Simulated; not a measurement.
Values are calculated unless marked as measured or tabulated.
Q: These are the eigenvalues of the occupied orbitals of an atom or ion with whole-number occupations (hartree). Level of theory: Dirac Kohn-Sham, LDA (Slater exchange, Perdew-Zunger correlation), spin-unpolarised, spherical densities, point nucleus (a radial shooting solver on a logarithmic mesh with Libxc functionals).

| orbital | eigenvalue |
|---|---|
| 1s1/2 | -5942.280 |
| 2s1/2 | -1170.825 |
| 2p1/2 | -1132.658 |
| 2p3/2 | -853.9003 |
| 3s1/2 | -307.4744 |
| 3p1/2 | -290.3463 |
| 3p3/2 | -223.9228 |
| 3d3/2 | -198.6883 |
| 3d5/2 | -186.4985 |
| 4s1/2 | -84.25429 |
| 4p1/2 | -76.30116 |
| 4p3/2 | -57.86891 |
| 4d3/2 | -45.85722 |
| 4d5/2 | -42.70291 |
| 4f5/2 | -26.86776 |
| 4f7/2 | -25.96670 |
| 5s1/2 | -20.21399 |
| 5p1/2 | -16.84610 |
| 5p3/2 | -11.83274 |
| 5d3/2 | -7.04546 |
| 5d5/2 | -6.31838 |
| 6s1/2 | -3.08402 |
| 6p1/2 | -2.02233 |
| 6p3/2 | -1.18421 |
| 5f5/2 | -0.91511 |
| 5f7/2 | -0.79245 |
| 7s1/2 | -0.24337 |
| 6d3/2 | -0.14176 |
| 6d5/2 | -0.09995 |

Which element is it, and in what charge state? The configuration may be excited. Open shells, if any, are shared by 2j + 1.

A: Z = 105, dubnium, charge 0: Db in [Rn] 5f14 6d3 7s2. The list shows which subshells hold electrons but not how many an open one holds; the 1s level, -5942.3 hartree, gives Z - s = 109.0 by -(Z - s)^2/2, which with screening and relativity narrows Z to a few neighbours, and the depths of the outer levels then fix element, charge and occupations together.

The run behind this needed 0.34 s of wall time on one thread (processor not recorded).
